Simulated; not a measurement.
Reactions of C2H7B2N, SMILES `NBC1BC1`.

Isolated molecules relaxed with PBE0-D4/def2-TZVP; ΔE leaves out vibrations. CCSD(T)/CBS adds triple-zeta CCSD(T) − MP2 to the extrapolated MP2 energy (def2 sets, frozen cores). This one scheme is used for every species. DFT in def2-TZVPP. For Br outer-core shells are correlated without core-valence functions, which leaves a few kJ/mol of doubt a bond. Scalar relativity is left out up to krypton. One conformer a species, not always the lowest.

| reaction | HF/CBS(def2) (kJ/mol) | ωB97X-V (kJ/mol) | ωB97M-V (kJ/mol) | CCSD/CBS(def2) (kJ/mol) |
| --- | --- | --- | --- | --- |
| `NBC1BC1` + `NC[SiH2]N` → `NB[SiH2]N` + `NCC1BC1` | 85 | 81 | 89 | 83 |
| `NBC1BC1` + `CN(C)[SiH2]S` → `CN(C)BN` + `S[SiH2]C1BC1` | -30 | -32 | -32 | -32 |
| `NBC1BC1` + `FC(F)Br` → `NBC(F)F` + `BrC1BC1` | 25 | 31 | 32 | 28 |
| `NBC1BC1` + CH₃SH → `NBS` + `CC1BC1` | -48 | -49 | -47 | -48 |
| `NBC1BC1` + HBr → `BrC1BC1` + `BN` | 81 | 83 | 85 | 85 |
| `NBC1BC1` + `OC1N[SiH2]1` → `NBC1N[SiH2]1` + `OC1BC1` | 37 | 38 | 38 | 36 |
| `NBC1BC1` + H₂O → `OC1BC1` + `BN` | 114 | 120 | 125 | 132 |

(1) Give the CCSD(T)/CBS values in the same order. (An estimate is asked.)

Largest T1 diagnostic: 0.013, for `NBC1N[SiH2]1`.

## Answers

(1) The program gave: 83, -33, 30, -47, 84, 36, 134 kJ/mol.

Wall-clock times of runs on species here (2 to 14 atoms): PBE0-D4/def2-TZVPP single point (19 runs), 0.2 to 5 s each; PBE0-D4/def2-TZVP vibrational analysis (13 runs), 0.8 s to 4 min each. They ran on 2 to 4 threads of various AMD EPYC, Arm Neoverse and Intel Xeon processors (where recorded). Some hosts were shared, so the times are rough. The program was a development build.
